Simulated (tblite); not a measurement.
Compound: methyl ethanesulfonate, C₃H₈O₃S.
Numbering: `[CH3:1][CH2:2][S:3](=[O:4])(=[O:5])[O:6][CH3:7]` (hydrogens: H8, H9, H10 on C1; H11, H12 on C2; H13, H14, H15 on C7)

Computed with GFN2-xTB (tblite), gas phase: nudged elastic band of 9 images (0 to 8), spring 0.2 eV/Å², climbing image at the end, force threshold 0.05 eV/Å. No saddle search or frequency run followed, so the top image need not be a first-order saddle, and its height can exceed the method's true barrier by a kcal/mol or more.

The band describes a rotation about C2–S3 (sp3 carbon bound to sulfur, sulfonyl sulfur), followed by the dihedral C1–C2–S3–O6, from the optimised start (62°) to a second optimised geometry at 180°.

Q: How does the energy change from image to image?

A: 
| image | dihedral (°) | E (kJ/mol) | C2–S3 (Å) | C1···O6 (Å) | largest true force (eV/Å) |
| --- | --- | --- | --- | --- | --- |
| 0 | 62 | 0.00 | 1.811 | 3.04 | 0.01 |
| 1 | 75 | 1.37 | 1.814 | 3.20 | 0.03 |
| 2 | 90 | 4.29 | 1.819 | 3.39 | 0.04 |
| 3 | 104 | 6.93 | 1.823 | 3.57 | 0.04 |
| 4 | 119 | 7.92 | 1.825 | 3.72 | 0.03 |
| 5 | 134 | 6.94 | 1.822 | 3.84 | 0.03 |
| 6 | 149 | 4.73 | 1.817 | 3.92 | 0.03 |
| 7 | 164 | 2.61 | 1.812 | 3.97 | 0.02 |
| 8 | 180 | 1.62 | 1.810 | 3.98 | 0.01 |

Barriers of this band. The top is image 4 at 119°: 7.92 kJ/mol forward and 6.30 kJ/mol back; the end lies 1.62 kJ/mol above the start. The central bond is 0.014 Å longer at the top than at the start.

Q: What rate follows at 350 K for crossing this barrier forward?

A: Taking the electronic barrier for the free energy of activation (no zero-point or entropy terms, transmission 1), rate = (kT/h)·exp(−ΔE/kT) ≈ 5 × 10^11 s⁻¹, whose inverse is 2 × 10^-12 s. An error of 1 kcal/mol in the barrier changes this by a factor of 4, and the method and the loose band can each miss by that much or more. The barrier is only 2.7 kT, where transition-state theory is rough.

Q: How would the two end points share their population at 350 K, from these energies alone?

A: exp(−ΔE/kT) with ΔE = 0.017 eV gives 0.57 for the higher one (end) against 1 for the lower, without vibrational, rotational or degeneracy terms. GFN2-xTB can put conformers this close in the wrong order.

The cost below is that of the whole band run. Cost: about 8 s of CPU time on one thread; the machine was shared, so the figure is rough.
